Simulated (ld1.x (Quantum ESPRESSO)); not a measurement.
# Pseudopotential generation for einsteinium (Es): ultrasoft, PBE, scalar-relativistic.

The input file (ld1.x (Quantum ESPRESSO) 7.5):

```
&input
   title='Es', zed=99., rel=1, dft='PBE', iswitch=3,
   config='[Rn] 5f11 6d0 7s2 7p0',
   nld=4, rlderiv=4.90, eminld=-6.0, emaxld=5.0, deld=0.02
 /
 &inputp
   pseudotype=3, tm=.true., lloc=-2, rcloc=0.65,
   nlcc=.true., rcore=0.20,
   file_pseudopw='Es.UPF', file_wfcaegen='ae.wfc', file_wfcncgen='nc.wfc', file_beta='beta', file_chi='chi', file_wfcusgen='us.wfc'
 /
8
6S  1  0   2.00   0.00  1.80  2.15  0.0
7S  2  0   2.00   0.00  1.80  2.15  0.0
6P  2  1   6.00   0.00  2.15  2.35  0.0
7P  3  1   0.00   0.00  2.15  2.35  0.0
6D  3  2   0.00   0.00  3.80  4.50  0.0
6D  3  2   0.00   1.30  3.80  4.50  0.0
5F  4  3  11.00   0.00  0.30  0.35  0.0
5F  4  3   0.00   0.90  0.30  0.35  0.0
 &test
   configts(1)='5f11 6s2 6p6 6d0 7s2 7p0'
 /
```

Command:

```bash
ld1.x < Es.in > Es.out
```

The program printed (shortened: banner, matrices, multipoles, cross overlaps and the repeated all-electron block are left out):

```
[... start of the log left out ...]

      Computing core charge for nlcc:

       r > 0.20 : true rho core
       r < 0.20 : rho core = a sin(br)/r    a= 632.12  b=   9.12

      Integrated core pseudo-charge :  57.22

      Wfc   6S  rcut= 1.786  Using Troullier-Martins method
      Wfc-us  6S rcutus= 2.127  Estimated cut-off energy=    12.44 Ry

      Wfc   7S  rcut= 1.786  Using Troullier-Martins method
      Wfc-us  7S rcutus= 2.127  Estimated cut-off energy=    24.98 Ry

      Wfc   6P  rcut= 2.127  Using Troullier-Martins method
      Wfc-us  6P rcutus= 2.351  Estimated cut-off energy=    15.24 Ry

      Wfc   7P  rcut= 2.127  Using Troullier-Martins method
      Wfc-us  7P rcutus= 2.351  Estimated cut-off energy=    26.93 Ry

      Wfc   6D  rcut= 3.781  Using Troullier-Martins method
      Wfc-us  6D rcutus= 4.504  Estimated cut-off energy=     5.64 Ry

      Wfc   6D  rcut= 3.781  Using Troullier-Martins method
      Wfc-us  6D rcutus= 4.504  Estimated cut-off energy=     6.05 Ry

      Wfc   5F  rcut= 0.303  Using Troullier-Martins method
      Wfc-us  5F rcutus= 0.352  Estimated cut-off energy=  1550.08 Ry
      l=   3 integral=    0.000014109 r(ikk)     0.699338878

 %%%%%%%%%%%%%%%%%%%%%%%%%%%%%%%%%%%%%%%%%%%%%%%%%%%%%%%%%%%%%%%%%%%%%%%%%%%%%%
     Error in routine compute_chi (1):
     chi too large beyond r_c
 %%%%%%%%%%%%%%%%%%%%%%%%%%%%%%%%%%%%%%%%%%%%%%%%%%%%%%%%%%%%%%%%%%%%%%%%%%%%%%

     stopping ...
```

The run stopped because the function χ = (ε − T − V_loc)φ does not vanish beyond the cutoff radius.

The run took about 0.32 s on one core of a shared server CPU.
